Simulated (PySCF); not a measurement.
# A survey of ¹⁵N NMR shifts

[PySCF 2.14.0 with density-fitted response routines: PBE0/pcSseg-1 with gauge-including orbitals; geometry: GFN2-xTB; isolated molecule; relativity neglected; a single conformation; equivalent nuclei averaged]

Shieldings were converted by a linear fit to measured shifts: ¹⁵N: δ = -148.07 − 0.921σ (rms 6.3 ppm, 71 shifts vs CH3NO2, solution or neat liquid). Occasional misses reach two or three times the rms, and more in compound classes unlike the fitted ones.

(1) Give the ¹⁵N shifts of `Cc1cccc(-n2cnnc2)c1`, `CCn1c([SiH3])nnc1Cl`, `C=N[SiH2][Si@@H](C#N)OC`, `Cc1cnn(-c2ccccc2)n1`, `CC[SiH2][Si@@H](C#N)O[SiH3]`.

(2) Match the shifts -38.3, -59.7, -356.7 ppm to `CCO[Si@H](C#N)[SiH2][SiH3]`, `NC[SiH2][SiH]([SiH3])[SiH3]`, `C=NC1=C(C)CS(=O)(=O)C1`.

## Answers

(1) 
```json
{"compound": "[CH3:1][c:2]1[cH:3][cH:4][cH:5][c:6](-[n:7]2[cH:8][n:9][n:10][cH:11]2)[cH:12]1", "environment": "N9/10: pyridine-type nitrogen of an azole (×2)", "δ (ppm)": "-52.6"}
{"compound": "[CH3:1][c:2]1[cH:3][cH:4][cH:5][c:6](-[n:7]2[cH:8][n:9][n:10][cH:11]2)[cH:12]1", "environment": "N7: pyrrole-type ring nitrogen", "δ (ppm)": "-194.2"}
{"compound": "[CH3:1][CH2:2][n:3]1[c:4]([SiH3:5])[n:6][n:7][c:8]1[Cl:9]", "environment": "N6: pyridine-type nitrogen of an azole", "δ (ppm)": "-33.0"}
{"compound": "[CH3:1][CH2:2][n:3]1[c:4]([SiH3:5])[n:6][n:7][c:8]1[Cl:9]", "environment": "N7: pyridine-type nitrogen of an azole", "δ (ppm)": "-57.4"}
{"compound": "[CH3:1][CH2:2][n:3]1[c:4]([SiH3:5])[n:6][n:7][c:8]1[Cl:9]", "environment": "N3: pyrrole-type ring nitrogen", "δ (ppm)": "-196.5"}
{"compound": "[CH2:1]=[N:2][SiH2:3][Si@@H:4]([C:5]#[N:6])[O:7][CH3:8]", "environment": "N2: imine nitrogen", "δ (ppm)": "-20.3"}
{"compound": "[CH2:1]=[N:2][SiH2:3][Si@@H:4]([C:5]#[N:6])[O:7][CH3:8]", "environment": "N6: nitrile nitrogen", "δ (ppm)": "-59.9"}
{"compound": "[CH3:1][c:2]1[cH:3][n:4][n:5](-[c:6]2[cH:7][cH:8][cH:9][cH:10][cH:11]2)[n:12]1", "environment": "N4: pyridine-type nitrogen of an azole", "δ (ppm)": "-68.2"}
{"compound": "[CH3:1][c:2]1[cH:3][n:4][n:5](-[c:6]2[cH:7][cH:8][cH:9][cH:10][cH:11]2)[n:12]1", "environment": "N12: pyridine-type nitrogen of an azole", "δ (ppm)": "-73.8"}
{"compound": "[CH3:1][c:2]1[cH:3][n:4][n:5](-[c:6]2[cH:7][cH:8][cH:9][cH:10][cH:11]2)[n:12]1", "environment": "N5: pyrrole-type ring nitrogen", "δ (ppm)": "-132.8"}
{"compound": "CC[SiH2][Si@@H](C#N)O[SiH3]", "environment": "nitrile nitrogen", "δ (ppm)": "-61.1"}
```

(2) -38.3: C=NC1=C(C)CS(=O)(=O)C1 (imine nitrogen); -59.7: CCO[Si@H](C#N)[SiH2][SiH3] (nitrile nitrogen); -356.7: NC[SiH2][SiH]([SiH3])[SiH3] (amine nitrogen).

Time and hardware: 8 timed runs behind this (PBE0/pcSseg-1 NMR shielding; inputs of 16 to 21 atoms) took 41 s to 2.5 min of wall time each (median 60 s), on one thread of Arm Neoverse N1 or Intel Xeon Platinum 8375C (where recorded). Some hosts were shared with other jobs.
